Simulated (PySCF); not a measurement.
Job file and geometry (Å, from GFN2-xTB) of an NMR shielding run on `C=C/[C](=C/F)[GeH]1[CH2]C(=N)[CH2]1`, C7H10FGeN, GIAO PBE0/pcSseg-1 NMR shielding, non-relativistic, gas phase (PySCF 2.14.0, density-fitted response routines); density fitting, a coarse starting grid and PySCF grid level 2 are the driver's defaults:

```
$ OMP_NUM_THREADS=1 python probes_run.py task.json out

{"job": {"kind": "nmr", "xc": "PBE0", "basis": "pcSseg-1"}, "charge": 0, "multiplicity": 1}
C      2.620384    -0.947759    -1.024206
C      2.503677     0.276765    -0.526829
C      1.424652     0.687939     0.346381
C      1.416636     1.905445     0.875862
F      0.424941     2.276456     1.709908
Ge    -0.088659    -0.521012     0.791221
C     -1.148147    -1.218213    -0.756126
C     -2.285054    -0.311357    -0.357533
N     -3.285253    -0.094144    -1.078746
C     -1.908104     0.268216     0.995193
H      1.893336    -1.713696    -0.797449
H      3.439603    -1.227957    -1.663489
H      3.244063     1.034708    -0.755008
H      2.143119     2.694195     0.732108
H      0.372692    -1.535864     1.830100
H     -1.449575    -2.262726    -0.694652
H     -0.816027    -1.033375    -1.775509
H     -3.965830     0.557869    -0.691676
H     -2.509742    -0.173287     1.789837
H     -2.031861     1.348476     1.047575
```

Question: Write the output of this run.

Answer: 
```
coarse grid: 78816 points
cycle   1  E = -2503.1176102312  dE =  7.514e-01  |g| = 1.077e+00  |ddm| = 4.346e+00
cycle   2  E = -2502.9943219389  dE =  1.233e-01  |g| = 1.298e+00  |ddm| = 1.714e+00
cycle   3  E = -2503.2514380575  dE = -2.571e-01  |g| = 2.072e-01  |ddm| = 1.172e+00
cycle   4  E = -2503.2597580875  dE = -8.320e-03  |g| = 9.909e-02  |ddm| = 2.456e-01
cycle   5  E = -2503.2617692591  dE = -2.011e-03  |g| = 1.720e-02  |ddm| = 8.861e-02
cycle   6  E = -2503.2618370283  dE = -6.777e-05  |g| = 5.690e-03  |ddm| = 1.942e-02
cycle   7  E = -2503.2618426438  dE = -5.616e-06  |g| = 2.157e-03  |ddm| = 6.264e-03
final grid: 167816 points
cycle   8  E = -2503.2617868406  dE =  2.159e-06  |g| = 3.713e-03  |ddm| = 5.914e-03
cycle   9  E = -2503.2617786033  dE =  8.237e-06  |g| = 6.797e-03  |ddm| = 9.176e-03
cycle  10  E = -2503.2617902445  dE = -1.164e-05  |g| = 3.864e-04  |ddm| = 5.983e-03
cycle  11  E = -2503.2617902744  dE = -2.992e-08  |g| = 6.712e-05  |ddm| = 3.671e-04
cycle  12  E = -2503.2617902753  dE = -8.831e-10  |g| = 1.714e-05  |ddm| = 6.876e-05
converged SCF energy = -2503.2617902753

GIAO shielding tensors (ppm)
atom      isotropic    diamagn.    paramagn.     s11        s22        s33       span
  0 C       61.080     256.938    -195.858    -45.006     67.279    160.968    205.974
  1 C       47.709     250.953    -203.244    -65.154     50.395    157.886    223.040
  2 C       57.724     264.786    -207.062    -32.830     65.679    140.324    173.154
  3 C       20.106     245.147    -225.041    -77.261     67.098     70.480    147.740
  4 F      269.723     476.156    -206.433    186.335    270.250    352.584    166.249
  5 Ge    1493.541    2754.068   -1260.527   1361.699   1447.860   1671.065    309.366
  6 C      148.831     252.589    -103.758    114.481    149.989    182.023     67.541
  7 C        3.744     255.687    -251.943   -103.790      2.837    112.183    215.973
  8 N      -83.660     316.201    -399.861   -382.053    -61.672    192.745    574.798
  9 C      147.476     256.136    -108.660    107.799    150.199    184.428     76.630
 10 H       26.182      33.785      -7.604     22.671     24.463     31.412      8.741
 11 H       26.187      27.904      -1.718     24.229     25.089     29.243      5.014
 12 H       25.105      29.865      -4.760     23.337     24.701     27.278      3.941
 13 H       24.287      29.796      -5.509     21.636     23.847     27.380      5.744
 14 H       26.453      29.090      -2.636     19.882     21.620     37.858     17.975
 15 H       28.631      30.422      -1.792     24.893     26.756     34.243      9.351
 16 H       28.867      32.275      -3.408     24.054     28.164     34.382     10.328
 17 H       21.227      31.114      -9.888     12.689     24.647     26.344     13.655
 18 H       28.716      30.805      -2.090     25.170     26.999     33.979      8.809
 19 H       29.006      32.940      -3.934     23.870     29.002     34.145     10.275
```

Relativistic effects, spin–orbit coupling among them, are left out; they matter for Ge and for the light atoms bonded to it.

Size and cost of the density-fitted run: 244 basis functions, 74 s wall time on 1 thread of an Arm Neoverse V2, shared host; peak memory 1.2 GiB.
